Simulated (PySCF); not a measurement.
An unknown is described by computed data only.

Formula: C3H11N3Si.

| Item | Value |
| --- | --- |
| Valence photoelectron | vertical ionisation energy: 8.31 eV [ΔSCF CAM-B3LYP/def2-SVPD] |
| UV, strongest line | among the 10 lowest singlet transitions: S7 at 6.94 eV (179 nm, f = 0.041) [TDDFT CAM-B3LYP/def2-SVPD] |
| 1H NMR | chemical shifts (computed TMS as zero) by class: 4.87 (1 H), 3.11 (2 H), 3.10 (2 H), 1.96 (2 H), 0.05 (2 H), -0.36 (2 H) ppm [GIAO PBE0/pcSseg-1] |
| Dipole | 1.43 D [CAM-B3LYP/def2-SVPD] |
| Triplet | lowest triplet excitation (Tamm–Dancoff): 5.21 eV [TDA CAM-B3LYP/def2-SVPD] |
| 13C NMR | chemical shifts (computed TMS as zero) by class: 46.7 (2 C), 34.1 (1 C) ppm [GIAO PBE0/pcSseg-1] |
| UV, first state | lowest singlet excitation: 5.51 eV (225 nm, f = 0.004) [TDDFT CAM-B3LYP/def2-SVPD] |
| Rotational structure | rotational constants A, B, C: 4.662, 1.387, 1.200 GHz [PBE0-D3(BJ)/def2-SVP] |
| Polarisability | 84.2 au [CAM-B3LYP/def2-SVPD] |

Gas-phase values; electronic properties from PySCF, density fitting. Levels stand in brackets. The structure is a single PBE0-D3(BJ)/def2-SVP conformer in the gas phase; no vibrational or solvent corrections. NMR values are class means; diastereotopic atoms form classes of their own.

Question: What is the compound? Reason from the data.

Answer: Numbering: `[NH2:1][CH2:2][SiH:3]1[NH:4][CH2:5][CH2:6][NH:7]1`. Its formula, C3H11N3Si, gives 1 degree of unsaturation: 1 ring and 0 π bonds in the structure found. 3 carbons fall into 2 classes; from least to most shielded: ring sp3 carbon bound to nitrogen [C5/C6] (46.7 ppm, 2 C), chain sp3 carbon bound to nitrogen [C2] (34.1 ppm). Hydrogen classes from least to most shielded: 1 H on an SiH silicon, Si3 (4.87 ppm), 2 H on 2 like atoms (sp3 carbon bound to nitrogen), C5/C6 (3.11 ppm), 2 H on 2 like atoms (sp3 carbon bound to nitrogen), C5/C6 (3.10 ppm), 2 H on an sp3 carbon bound to nitrogen, C2 (1.96 ppm), 2 H on 2 silicon-bound nitrogens, N4/N7 (0.05 ppm), 2 H on a primary amine nitrogen, N1 (-0.36 ppm). The first electron is taken from the HOMO, whose largest Löwdin shares are 0.30 on the primary amine nitrogen, 0.18 on an sp3 carbon bound to nitrogen, 0.13 on a silicon-bound nitrogen and 0.11 on the SiH silicon. The optimised geometry has point group C1 and is an asymmetric top. Structure: `NC[SiH]1NCCN1`. The assignments are read from this structure; whether some other isomer fits the data as well wasn't checked.

Wall time of the runs with 18 atoms in the input: PBE0/pcSseg-1 NMR shielding, 23 s; PBE0-D3(BJ)/def2-SVP geometry optimisation, 98 s; TDDFT CAM-B3LYP/def2-SVPD, 4.7 min. They ran on one thread of Arm Neoverse V1. Each time covers all that its run computed. The hosts were shared with other jobs.
